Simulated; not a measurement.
Coupled-cluster diagnostics for Be(SMe)2 (C₂H₆BeS₂).

Geometry of the singlet (PBE-D4/def2-SVP):

```xyz
11

Be    0.164    0.718   -0.732
S     1.294   -0.491   -1.675
C     0.286   -2.042   -1.653
H    -0.067   -2.292   -0.635
H     0.947   -2.856   -2.006
H    -0.577   -1.961   -2.340
S    -0.964    1.936    0.202
C    -0.350    1.761    1.939
H    -0.295    0.702    2.254
H    -1.077    2.285    2.587
H     0.640    2.239    2.057
```

Correlated methods freeze 12 core orbitals.

(1) Estimate the CCSD(T) correlation energy, the shares of MP2 and (T), T1 and the reference's ⟨S²⟩ for: charge 0, singlet, own geometry in def2-TZVPP; and the rough time on 2 threads of Arm Neoverse V2 on a shared host.

Answers

(1) 
```
                          state       basis  correlation (eV)  MP2 share (%)  (T) share (%)     T1  ⟨S²⟩ (pure)  wall time
charge 0, singlet, own geometry  def2-TZVPP           -23.578           88.7            4.1  0.010  0.00 (0.00)     11 min
```
Customary marks for T1 are 0.02 (closed shells), 0.045 (open shells) and about 0.05 (3d metals). T1 stays under 0.02 throughout.
